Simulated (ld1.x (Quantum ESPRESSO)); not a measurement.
americium: one change to a TM potential, before and after

| Property | Result |
| --- | --- |
| Element | americium |
| Generator | ld1.x (Quantum ESPRESSO) 7.5 |
| Type | norm-conserving Troullier–Martins (Kleinman–Bylander form) |
| Functional | PBEsol |
| Relativity | scalar-relativistic |
| Frozen core | [Rn] |
| Valence charge | 9 |
| Reference configuration | 5f7 6d0 7s1.5 7p0.5 |
| Partial waves | 7p (bound): rc 3.55 bohr; 6d (bound, empty): rc 4.20 bohr; 5f (bound): rc 1.10 bohr; 7s (bound): rc 2.95 bohr |
| Local potential | the s channel |
| Core correction | Bessel-smoothed model core inside 0.55 bohr |

Change: wave 5f (bound): rc 1.10 bohr becomes 5f (bound): rc 1.60 bohr.

Cutoffs: the cutoffs (Ry, on a coarse ladder) from which the occupation-weighted sum of valence levels, in a spherical-Bessel basis at the reference potential, stays within 10 and 1 mRy of its value at 400 Ry; they do not see the model core or the augmentation charge, which bear on the density cutoff. Errors are all-electron minus pseudo energies relative to the spin-unpolarised reference configuration.

Q: What does the change do?

A: The potential gets softer (160 Ry and 200 Ry → 110 Ry and 140 Ry); the errors of the 7 common tests hardly move; neither file shows a bound ghost at the reference potential, the only one tested. A larger radius leaves more room for a smooth pseudo-wave, so fewer plane waves are needed.

```csv
quantity,base,changed
"cutoff, loose",160 Ry,110 Ry
"cutoff, tight",200 Ry,140 Ry
loose cutoff by channel (10 mRy a level),"p 6 Ry, f 140 Ry, s 6 Ry","p 6 Ry, f 100 Ry, s 6 Ry"
bound ghosts,none,none
"error for 5f7 6d0 7s2 7p0, meV [ΔE -1.52 eV]",-0.4,-0.4
"error for 5f7 6d0 7s1 7p0, meV [ΔE 4.89 eV]",-8.0,-7.9
"error for 5f7 6d0 7s0 7p0, meV [ΔE 16.69 eV]",-76,-76
"error for 5f6 6d1 7s2 7p0, meV [ΔE 1.12 eV]",-611,-586
"error for 5f7 6d0 7s1 7p1, meV [ΔE 1.58 eV]",-3.8,-3.8
"error for 5f7 6d0 7s0 7p1, meV [ΔE 8.92 eV]",-27,-27
"error for 5f7 6d0 7s0 7p2, meV [ΔE 4.89 eV]",-26,-26
s: phases at 4.55 bohr within 0.05 rad from the reference energy up to (Ry; the scan ends near 5),0.7,0.7
p: phases at 4.55 bohr within 0.05 rad from the reference energy up to (Ry; the scan ends near 5),0.9,0.9
d: phases at 4.55 bohr within 0.05 rad from the reference energy up to (Ry; the scan ends near 5),0.6,0.6
f: phases at 4.55 bohr within 0.05 rad from the reference energy up to (Ry; the scan ends near 5),n/a,n/a
```

Base: These tests converged, but a pseudo level misses the all-electron one widely, so the file describes the atom poorly there or has found another state: 5f6 6d1 7s2 7p0: 5f by 1.5 eV (a node warning on the way). Changed file: These tests converged, but a pseudo level misses the all-electron one widely, so the file describes the atom poorly there or has found another state: 5f6 6d1 7s2 7p0: 5f by 1.4 eV (a node warning on the way).

The phases are scanned on a grid, which can step over a narrow ghost, so a range of agreement may be shorter than given.

Run times: two timed runs behind this needed 2 s of wall time each, on one thread (processor not recorded).
